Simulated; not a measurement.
Initial-state core-level shifts of the bohrium ion Bh+ when its valence configuration changes from [Rn] 5f14 6d4 7s2. Calculated with a radial shooting solver on a logarithmic mesh with Libxc functionals: Dirac Kohn-Sham, LDA (Slater exchange, Perdew-Wang correlation), spin-unpolarised, spherical densities, point nucleus; open shells fill j = l - 1/2 first. Shifts are changes of the shell-averaged eigenvalues in eV (positive: less bound).

valence	1s	5d	6s	6p
5f14 6d5 7s1	+1.335	+1.461	+1.467	+1.345
5f14 6d4 7s1 7p1	-1.159	-1.154	-1.142	-1.108
5f13 6d4 7s1 7p2	-11.116	-11.065	-8.417	-6.891
5f14 6d4 7p2	-2.275	-2.266	-2.241	-2.173
5f14 6d3.5 7s2 7p0.5	-1.560	-1.598	-1.577	-1.464
5f13 6d4 7s2 7p1	-10.011	-9.962	-7.331	-5.841
5f14 6d3 7s2 7p1	-3.145	-3.221	-3.174	-2.938
5f14 6d3 7s1 7p2	-4.262	-4.335	-4.273	-3.997
5f14 6d4 7s1.5 7p0.5	-0.585	-0.582	-0.576	-0.560

Time and hardware: 10 timed runs behind this needed 0.3 to 0.33 s of wall time each (median 0.31 s), on one thread (processor not recorded).
